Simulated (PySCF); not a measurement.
## Input and output

Tl(CCH)3 (singlet). PySCF 2.14.0, RKS B3LYP, Tl def2-SVP with ECP60, C def2-SVP, H def2-SVP; non-relativistic Hamiltonian with scalar-relativistic core potentials where named; density fitting; no spin-orbit coupling. Purpose: singlet excitations, Tamm-Dancoff B3LYP.

```python
mol = gto.M(atom='''
Tl     0.73366     0.00000     0.00000
C     -0.32260     0.00000     1.85131
C     -0.91923     0.00000     2.92647
H     -1.44065     0.00000     3.87586
C     -0.32260    -0.00000    -1.85131
C     -0.91923    -0.00000    -2.92647
H     -1.44065    -0.00000    -3.87586
C      2.86605    -0.00000     0.00000
C      4.09567    -0.00000     0.00000
H      5.17883    -0.00000    -0.00000''',
    basis={'Tl': 'def2-SVP', 'C': 'def2-SVP', 'H': 'def2-SVP'},
    ecp={'Tl': 'def2-SVP'},
    charge=0, spin=0)
mf = dft.RKS(mol, xc='B3LYP')
mf.grids.atom_grid = (50, 194)
mf = mf.density_fit()  # fitting sets: Tl def2-universal-JKFIT, C def2-universal-JKFIT, H def2-universal-JKFIT
mf.conv_tol = 1e-08; mf.max_cycle = 55
mf.kernel(dm0)  # dm0: converged density of the relaxed state
td = mf.TDA(); td.nstates = 8; td.kernel()
```

Run from Python with OMP_NUM_THREADS=2; the lines above give its settings. Where DIIS fails, smearing, a level shift and second-order steps follow.
It took 61 s on 2 threads of Arm Neoverse V2, with other jobs on the host, from an already converged density.

(1) Where do the frontier levels lie, over both spins?

(2) What does the SCF print?

(3) What are the Mulliken charges and spins?

(4) Which singlet excitations follow (Tamm-Dancoff, 8 states)?

The geometry was relaxed with PBE (Tl def2-SVP with ECP60, C def2-SVP, H def2-SVP).

## Answers

(1) HOMO -7.75 eV, LUMO -2.37 eV. 

(2) 
```
init E= -402.564647318288
cycle= 1 E= -402.566934763319  delta_E= -0.00229  |g|= 0.0169  |ddm|= 0.246
cycle= 2 E= -402.566931261296  delta_E= 3.5e-06  |g|= 0.0173  |ddm|= 0.0449
cycle= 3 E= -402.566990175203  delta_E= -5.89e-05  |g|= 0.00917  |ddm|= 0.0223
cycle= 4 E= -402.567010715125  delta_E= -2.05e-05  |g|= 0.00303  |ddm|= 0.0101
cycle= 5 E= -402.567013327196  delta_E= -2.61e-06  |g|= 0.000216  |ddm|= 0.00349
cycle= 6 E= -402.567013336206  delta_E= -9.01e-09  |g|= 7.17e-05  |ddm|= 0.000665
Extra cycle  E= -402.567013332875  delta_E= 3.33e-09  |g|= 0.000133  |ddm|= 0.000262
converged SCF energy = -402.567013332875
```

(3) 
| atom | charge (e) | spin (e) |
| --- | --- | --- |
| Tl1 | 0.349 | 0.000 |
| C2 | 0.125 | 0.000 |
| C3 | -0.263 | 0.000 |
| H4 | 0.022 | 0.000 |
| C5 | 0.125 | 0.000 |
| C6 | -0.263 | 0.000 |
| H7 | 0.022 | 0.000 |
| C8 | 0.124 | 0.000 |
| C9 | -0.264 | 0.000 |
| H10 | 0.022 | 0.000 |

(4) 
| state | eV | oscillator strength |
| --- | --- | --- |
| 1 | 4.36 | 0.0000 |
| 2 | 4.37 | 0.0000 |
| 3 | 4.42 | 0.0000 |
| 4 | 4.84 | 0.1038 |
| 5 | 4.85 | 0.1070 |
| 6 | 5.23 | 0.0000 |
| 7 | 5.93 | 0.0000 |
| 8 | 5.93 | 0.0016 |
Functionals without range separation put charge-transfer states too low; the basis has no diffuse functions.
